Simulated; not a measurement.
The structure below was handed to an optimiser as a first guess. [SbBr3]+, multiplicity 2.

```xyz
4

Sb     0.0450     0.0106     1.0056
Br     0.4917    -2.1300    -0.3214
Br     1.5750     1.5351    -0.3656
Br    -2.1117     0.5843    -0.3185
```
Charge +1, spin multiplicity 2.

The numbers are results of PBE0/def2-TZVP with def2 ECPs, unrestricted, not measurements.

After 5 energy evaluations the energy has fallen by 55.5 kJ/mol and the intended bonds are there, in a shape that is pyramidal, angles summing to 325°. The end point (C3v): minimum.

Final distances Sb1–Br2 2.428 Å, Sb1–Br3 2.428 Å, Sb1–Br4 2.428 Å; angles at Sb1 108, 108, 108°.

No other multiplicity that converged ends lower. At the end point <S²> = 0.76. Spin–orbit coupling is left out, which matters for heavy atoms. Bonds are judged by distance (1.2 times the sum of covalent radii, 1.32 for bridging hydrogen, 1.5 where pieces are held stiffly; atoms across a flat four-ring of two O, N, S or halogen bridges, and doubly bridged s-block atoms, are not joined).
